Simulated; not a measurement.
A nudged elastic band was laid between two geometries of BrH5Si2 + CH4 (13 atoms, charge 0, multiplicity 1).

The calculation used RKS PBE-D4/def2-mTZVP.

```yaml
movable_images: 5
climbing_image: yes
spring: 5.0 eV/Å²
optimiser: quadratic models (default)
start_path: through a guess of the saddle point
force_threshold: 0.03 eV/Å
iteration_limit: 60
end_points: relaxed
```

Initial state:

```xyz
13
Properties=species:S:1:pos:R:3
Si -1.054 -0.983 1.125
Br -0.592 -2.876 -0.021
H -1.910 -1.358 2.294
H -1.845 -0.089 0.224
Si 0.963 0.002 1.810
H 0.334 -0.106 -2.043
C 0.050 0.931 -2.262
H 1.630 -0.870 2.828
H 1.870 0.175 0.632
H 0.684 1.343 2.420
H 0.621 1.289 -3.128
H 0.271 1.567 -1.394
H -1.023 0.977 -2.486
```

Final state:

```xyz
13
Properties=species:S:1:pos:R:3
Si -0.856 0.258 0.296
Br 0.764 -3.041 -1.599
H -1.320 -1.173 0.129
H -1.992 0.982 0.959
Si 1.026 0.231 1.704
H -0.269 -2.351 -0.843
C -0.482 0.987 -1.407
H 0.725 -0.492 2.982
H 2.175 -0.452 1.026
H 1.440 1.633 2.040
H 0.301 0.408 -1.918
H -0.134 2.027 -1.325
H -1.378 0.981 -2.045
```

Problem. What changes between the two ends?

Solution. Bonds broken: Si1–Br2, H6–C7. Bonds formed: Si1–C7, Br2–H6. BrH5Si2 + CH4 becomes BrH + CH8Si2.

Problem. What energy profile does the band end with?

Solution. It converged. The highest image is number 3 of 0 to 6, 2.39 eV above the first end and 1.37 eV above the last; the last end lies 1.02 eV above the first. Neighbouring images differ by up to 1.6 eV, so the band resolves the path poorly. A vibrational analysis at the climbing image gives one clearly imaginary mode, 387i cm⁻¹: a first-order saddle point. The orbitals stay closed-shell, which can raise the energy where a bond breaks towards radicals; this wasn't checked here.

```tsv
image	path coordinate (Å)	energy (eV)	Si1–Br2 (Å)	H6–C7 (Å)	Si1–C7 (Å)
0	0.00	0.00	2.26	1.10	4.04
1	1.60	0.02	2.26	1.10	3.86
2	3.20	0.79	2.34	1.09	3.10
3	4.80	2.39	2.90	1.22	2.20
4	6.23	1.21	3.67	2.35	1.91
5	7.66	1.04	3.98	3.28	1.89
6	9.10	1.02	4.14	3.39	1.89
```

Problem. What is the geometry of the highest image?

Solution. 
```xyz
13
Properties=species:S:1:pos:R:3:forces:R:3
Si -0.802 -0.037 0.403 0.00 0.00 0.00
Br 0.712 -2.327 -0.528 0.00 0.00 0.00
H -1.883 -1.054 0.460 -0.01 -0.01 0.00
H -1.511 1.298 0.444 0.00 0.00 0.00
Si 1.055 0.000 1.821 0.00 0.01 0.00
H -0.045 -0.577 -1.216 0.01 -0.01 0.00
C -0.436 0.473 -1.710 0.00 0.02 -0.01
H 1.155 -1.288 2.560 0.00 -0.01 0.01
H 2.265 0.283 0.993 0.01 0.00 -0.01
H 0.878 1.133 2.796 0.00 0.00 0.00
H 0.036 0.084 -2.631 0.00 -0.01 0.00
H 0.074 1.410 -1.467 0.00 0.00 0.00
H -1.500 0.604 -1.925 0.00 0.00 0.00
```

The band took 19 iterations and of the order of 16 core-minutes.

Run time: 4.2 min on 4 threads of Arm Neoverse N1, on a shared host, peak memory 0.21 GiB.
